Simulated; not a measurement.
Program: an electronic-structure code. Geometries: PBE0-D4/def2-TZVP. ΔE: electronic, gas phase. CBS: MP2 limit from def2 TZ/QZ plus the TZ coupled-cluster correction, frozen cores. Functionals use def2-TZVPP. One conformer a species, not always the lowest.

Reaction (redistribution): `B[SiH2]N=C` + `BO[SiH2]C` → `BO[SiH2]B` + `C=N[SiH2]C`

```
             level  ΔE (kJ/mol)
       LDA (SPW92)          4.6
         r2SCAN-D4          4.5
           PBE0-D4          4.1
        r2SCAN0-D4          4.3
            r2SCAN          4.5
  CCSD(T)/def2-SVP          3.8
SCS-MP2/def2-TZVPP          3.7
SCS-MP2/def2-QZVPP          3.6
```

**Question.** What does CCSD(T)/CBS give? (Estimate.)

**Answer.** The calculation gave: +3.8 kJ/mol. The listed levels differ from it by 0.8, 0.7, 0.3, 0.5, 0.7, 0.0, -0.1, -0.2 kJ/mol.

Largest T1 diagnostic among the species: 0.013.

Leaving LDA and LC-ωPBE aside and taking each functional with its dispersion term where it has one, the values, not all of them listed here, spread over 0.9 kJ/mol, from ωB97X-V to r2SCAN-D4.

CCSD(T)/CBS has its own doubt, a few kJ/mol and more with outer-core shells, so smaller differences from it don't rank the levels.

Wall-clock times of runs on species here (10 to 11 atoms): LC-wPBE/def2-TZVPP single point (4 runs), 1.3 to 3.1 s each; PBE0-D4/def2-TZVP vibrational analysis (4 runs), 63 s to 2.2 min each. They ran on 2 to 4 threads of various AMD EPYC and Arm Neoverse processors (where recorded). Some hosts were shared with other jobs. The program was a development build.
